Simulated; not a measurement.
```yaml
crystal:
  periodic: [false, false, false]
  atoms:
    - {symbol: La, position_ang: [-0.002663, -0.000968, 0.004457]}
    - {symbol: O, position_ang: [0.470174, -0.492636, 2.331592]}
    - {symbol: C, position_ang: [1.408838, -0.388722, 3.184082]}
    - {symbol: C, position_ang: [1.149734, -0.884217, 4.585455]}
    - {symbol: C, position_ang: [2.694019, 0.176658, 2.872815]}
    - {symbol: C, position_ang: [3.670454, 0.241390, 3.911526]}
    - {symbol: N, position_ang: [4.477059, 0.297224, 4.766642]}
    - {symbol: C, position_ang: [3.050830, 0.680672, 1.573939]}
    - {symbol: C, position_ang: [4.432461, 1.250258, 1.366494]}
    - {symbol: O, position_ang: [2.255260, 0.670031, 0.581184]}
    - {symbol: H, position_ang: [1.880896, -1.671159, 4.862971]}
    - {symbol: H, position_ang: [1.287236, -0.065428, 5.321466]}
    - {symbol: H, position_ang: [0.122689, -1.284502, 4.655075]}
    - {symbol: H, position_ang: [5.207662, 0.492582, 1.602580]}
    - {symbol: H, position_ang: [4.542647, 1.588486, 0.320857]}
    - {symbol: H, position_ang: [4.612601, 2.098674, 2.058438]}
    - {symbol: O, position_ang: [-2.332341, 0.465400, 0.491592]}
    - {symbol: C, position_ang: [-3.187710, 1.401127, 0.385070]}
    - {symbol: C, position_ang: [-4.589932, 1.136967, 0.875337]}
    - {symbol: C, position_ang: [-2.878361, 2.688207, -0.177135]}
    - {symbol: C, position_ang: [-3.920038, 3.661256, -0.244911]}
    - {symbol: N, position_ang: [-4.777957, 4.464701, -0.303115]}
    - {symbol: C, position_ang: [-1.578308, 3.050301, -0.674101]}
    - {symbol: C, position_ang: [-1.372657, 4.433636, -1.240260]}
    - {symbol: O, position_ang: [-0.583125, 2.257766, -0.660698]}
    - {symbol: H, position_ang: [-4.870489, 1.863531, 1.665511]}
    - {symbol: D, position_ang: [-5.324204, 1.277721, 0.055556]}
    - {symbol: H, position_ang: [-4.658795, 0.107772, 1.270321]}
    - {symbol: H, position_ang: [-1.611200, 5.206478, -0.480904]}
    - {symbol: H, position_ang: [-0.326673, 4.546619, -1.576381]}
    - {symbol: H, position_ang: [-2.063605, 4.614806, -2.089249]}
    - {symbol: O, position_ang: [-0.486761, -2.329301, -0.471693]}
    - {symbol: C, position_ang: [-0.380062, -3.180467, -1.411262]}
    - {symbol: C, position_ang: [-0.869197, -4.584205, -1.153024]}
    - {symbol: C, position_ang: [0.184087, -2.865809, -2.696145]}
    - {symbol: C, position_ang: [0.252743, -3.903225, -3.673698]}
    - {symbol: N, position_ang: [0.311662, -4.757561, -4.480904]}
    - {symbol: C, position_ang: [0.682621, -1.564538, -3.051641]}
    - {symbol: C, position_ang: [1.249376, -1.352651, -4.433780]}
    - {symbol: O, position_ang: [0.667924, -0.572649, -2.255013]}
    - {symbol: H, position_ang: [-1.656592, -4.863756, -1.882920]}
    - {symbol: H, position_ang: [-0.047830, -5.316788, -1.293432]}
    - {symbol: H, position_ang: [-1.267091, -4.656914, -0.125252]}
    - {symbol: H, position_ang: [0.490853, -1.588894, -5.208128]}
    - {symbol: H, position_ang: [1.584581, -0.305876, -4.542318]}
    - {symbol: H, position_ang: [2.099204, -2.041997, -4.617018]}
basis:
  gaussian: {orbitals: def2-mTZVP, fitting: {mean_field: def2-universal-jkfit}}
hamiltonian: {xc: {name: r2SCAN50}, dispersion: d3bjatm}
scf: {omitted_lower_state_checks: [starts]}
```

```sh
$ dft run in.yaml --threads 2 --pin off --events-out ev --progress --plain --max-ram 32768MiB --backend cuda --devices 0, --max-vram 18GiB
```

Output, abridged:

```
Error: YAML parse error: error: line 30 column 16: `D` is not an element symbol (H … Og, case-exact)
28 |     - {symbol: O, position_ang: [-0.583125, 2.257766, -0.660698]}
29 |     - {symbol: H, position_ang: [-4.870489, 1.863531, 1.665511]}
30 |     - {symbol: D, position_ang: [-5.324204, 1.277721, 0.055556]}
31 |     - {symbol: H, position_ang: [-4.658795, 0.107772, 1.270321]}
32 |     - {symbol: H, position_ang: [-1.611200, 5.206478, -0.480904]}
```

In this input an element symbol is wrong. The input was rejected before any iteration.

Run time: the calculation behind this (46 atoms in its input) lasted 0.05 s of wall time on one NVIDIA H100 GPU, with 2 threads of AMD EPYC 7R13. The host and GPU were shared, and the program was a development build.
